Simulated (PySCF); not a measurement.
A made-up structure of CH2OSSi, singlet:

```
6
angstrom
O -0.7231 -2.5885 0.6974
C -1.4205 0.1463 -0.9312
Si 0.4324 0.6228 -0.0090
S -0.4434 -0.9879 0.1644
H 1.6379 0.7244 -0.8621
H 0.4333 1.5917 1.1101
```

It is relaxed with PBE-D4/def2-SVP and then PBE0-D4/def2-TZVP (PySCF 2.14 with density fitting (its default auxiliary sets; JK sets also for MP2 and CCSD(T))). Atoms count as bonded within 1.22 times the sum of their covalent radii (H–H: 0.88 Å). The end point is not checked to be a true minimum.

Q: Does its bonding change? (Judge from chemistry; the calculation decides.)

A: By the calculation: Yes. Formed: none; broken: Si3–S4.

Where it ends: The first stage lowers the energy by 3.91 eV in 34 steps. It ends as CH₂OSSi ([O][S][C][SiH2]):
```
atom    x (Å)    y (Å)    z (Å)
  O1  -1.0081  -2.7380   0.7151
  C2  -0.0042  -0.3940   0.2331
 Si3   0.1740   1.1542  -0.3874
  S4   0.0846  -1.7896   0.9489
  H5   0.8618   1.4109  -1.6674
  H6  -0.3680   2.3414   0.3013
```

Labels in which every atom is bracketed show which atoms are joined, not bond orders.

For scale, one of the runs: PBE0-D4/def2-TZVP relaxation, 148 basis functions, launched by `OMP_NUM_THREADS=2 python run.py`. Hardware: 2 CPU threads of an Intel Xeon Platinum 8259CL, shared host. Wall time 120 s; peak host memory 1.4 GiB.
